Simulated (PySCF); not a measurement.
## Finite-field polarisability of Re⁺ (rhenium, charge +1)

[Xe] 4f14 5d5 6s1, high-spin 7S determinant. Computed with PySCF 2.14 in aug-cc-pwCVDZ-PP with ECP60MDF, with scalar relativity through the core potential. Frozen: 5s2 5p6. Energy changes in a uniform field (μhartree):

```json
{"axis": "x", "F (au)": "0.0023", "HF": "-98.910", "MP2": "-90.268", "CCSD": "-91.093", "CCSD(T)": "-91.081"}
{"axis": "x", "F (au)": "0.0046", "HF": "-395.587", "MP2": "-361.076", "CCSD": "-364.361", "CCSD(T)": "-364.312"}
```

(1) Derive α along x at CCSD(T) from the two fields.

(2) And the mean polarisability at each level?

A double-zeta set is small for polarisabilities.

Answers

(1) With ΔE = −αF²/2 − γF⁴/24, α = −(16 ΔE(F) − ΔE(2F))/(6F²) = 34.44 bohr³.

(2) HF 37.40, MP2 34.13, CCSD 34.44, CCSD(T) 34.44 bohr³.
